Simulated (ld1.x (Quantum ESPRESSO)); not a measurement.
## Debugging a pseudopotential input (Zr, ld1.x (Quantum ESPRESSO) 7.5)

Command:

```bash
ld1.x < Zr.in > Zr.out
```

Input:

```
&input
   title='Zr', zed=40., rel=2, dft='PBESOL', iswitch=3,
   config='[Kr] 4d2 4f-2 5s2 5p0', rel_dist='average',
   nld=7, rlderiv=2.35, eminld=-6.0, emaxld=5.0, deld=0.02
 /
 &inputp
   pseudotype=2, zval=30.0, tm=.false., lloc=3,
   nlcc=.true.,
   file_pseudopw='Zr.UPF', file_wfcaegen='ae.wfc', file_wfcncgen='nc.wfc', file_beta='beta', file_chi='chi'
 /
4
4S  1  0   2.00   0.00  2.15  2.15  0.0
4P  2  1   6.00   0.00  1.45  1.45  0.0
4D  3  2   2.00   0.00  2.05  2.05  0.0
4F  4  3  -2.00   0.10  2.10  2.10  0.0
 &test
   configts(1)='4s2 4p6 4d2 5s2 5p0'
 /
```

This is an input that runs to its end, with one change: valence charge typed as zval=30.0. The unchanged file is no sound one. A Bessel basis up to 400 Ry misses an occupied level by 0.02 Ry, so cutoffs and ghosts were not judged. The potential misses its own reference levels by up to 2.2 eV, so it is not fit for use. ld1.x takes every shell without a wave as core, so the model core holds the 5s electrons as well and exchange and correlation see them twice. This cancels in the reference configuration, but the file is broken for other ones, and its errors say nothing about a proper core correction.

Task: How does the run end?

Result: The program refuses the input: "ld1_readin: supplied ( 30.00) and calculated ( 12.00) valence charge do not match".

```
Program LD1 v.7.5

 %%%%%%%%%%%%%%%%%%%%%%%%%%%%%%%%%%%%%%%%%%%%%%%%%%%%%%%%%%%%%%%%%%%%%%%%%%%%%%
     Error in routine ld1_readin (1):
     supplied ( 30.00) and calculated ( 12.00) valence charge do not match
 %%%%%%%%%%%%%%%%%%%%%%%%%%%%%%%%%%%%%%%%%%%%%%%%%%%%%%%%%%%%%%%%%%%%%%%%%%%%%%

     stopping ...
```
